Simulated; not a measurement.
`N[SiH2][GaH2]` + `C[O][GaH][OH]` → `[OH][GaH][GaH2]` + `CO[SiH2]N`  (redistribution)

Program: an electronic-structure code. Geometries: PBE0-D4/def2-TZVP. ΔE: electronic, gas phase. CBS: MP2 limit from def2 TZ/QZ plus the TZ coupled-cluster correction, frozen cores. This one scheme is used for every species. Functionals use def2-TZVPP. For Ga outer-core shells are correlated without core-valence functions, which leaves a few kJ/mol of doubt a bond. Scalar relativity is left out up to krypton. Each species was taken in one conformer, which may not be the lowest.

(1) Is it downhill or uphill in electronic energy at CCSD(T)/CBS, and by how much? (An estimate is asked.)

(2) What do these levels give: PBE0-D4, B2PLYP, SCS-MP2/def2-TZVPP, CCSD(T)/def2-TZVPP, HF/def2-QZVPP, SCS-MP2/def2-QZVPP? (An estimate is asked.)

Largest T1 diagnostic among the species: 0.015.

Results:

(1) The calculation gave: Downhill: ΔE = -82.9 kJ/mol.

(2) The program gave: PBE0-D4 -79.2, B2PLYP -83.7, SCS-MP2/def2-TZVPP -80.4, CCSD(T)/def2-TZVPP -78.6, HF/def2-QZVPP -94.0, SCS-MP2/def2-QZVPP -82.7 kJ/mol.

From PBE to PBE0 (25 % exact exchange), in def2-TZVPP and without D4, ΔE moves by −4.4 kJ/mol. In def2-TZVPP, CCSD(T) changes the Hartree–Fock value by +14.7 kJ/mol (the triples alone add +2.4 kJ/mol) and MP2 changes it by +13.8 kJ/mol.

Wall-clock times of runs on species here (7 to 11 atoms): PBE0-D4/def2-TZVPP single point (4 runs), 2.1 to 3.4 s each on 2 threads; PBE0-D4/def2-TZVP vibrational analysis (3 runs), 65 s to 2.4 min each on 2 threads, plus one NVIDIA H100 GPU for one of the runs. They ran on various AMD EPYC, Arm Neoverse and Intel Xeon processors. The hosts and some GPUs were shared, and the program was a development build.
